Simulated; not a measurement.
Reactions of H3PTe (`P[TeH]`).

Computed with an electronic-structure code on PBE0-D4/def2-TZVP structures; ΔE is electronic, products minus reactants. CCSD(T)/CBS is the MP2 limit (def2-TZVPP, def2-QZVPP) plus CCSD(T) − MP2 in def2-TZVPP, frozen cores. This one scheme is used for every species. def2 core potentials past Kr. For Se, Te outer-core shells are correlated without core-valence functions, which leaves a few kJ/mol of doubt a bond. Scalar relativity is left out up to krypton. One conformer a species, not always the lowest.

**Question.** Order these by ΔE at CCSD(T)/CBS, lowest first. (Estimate.)
A. `P[TeH]` + `C[CH2][AlH2]` → `C[CH2][AlH][TeH]` + PH₃
B. `P[TeH]` + `SC=[Se]` → `PSC=[Se]` + H₂Te
C. `P[TeH]` + `[NH2][ZnH]` → `P[NH][ZnH]` + H₂Te
D. `P[TeH]` + `OBO` → `OB(O)[TeH]` + PH₃
E. `P[TeH]` + `C=NC` → `C=NC[TeH]` + PH₃
F. `P[TeH]` + H₂ → H₂Te + PH₃

**Answer.** A (-105.2 kJ/mol), D (+2.2 kJ/mol), F (+14.2 kJ/mol), B (+27.1 kJ/mol), C (+48.6 kJ/mol), E (+61.0 kJ/mol).

Largest T1 diagnostic: 0.017, for `SC=[Se]`.

Wall-clock times of runs on species here: PBE0-D4/def2-TZVP vibrational analysis (11 runs), 0.15 s to 3.2 min each. They ran on 2 threads of Arm Neoverse V1 (where recorded). Some shared hosts; development build.
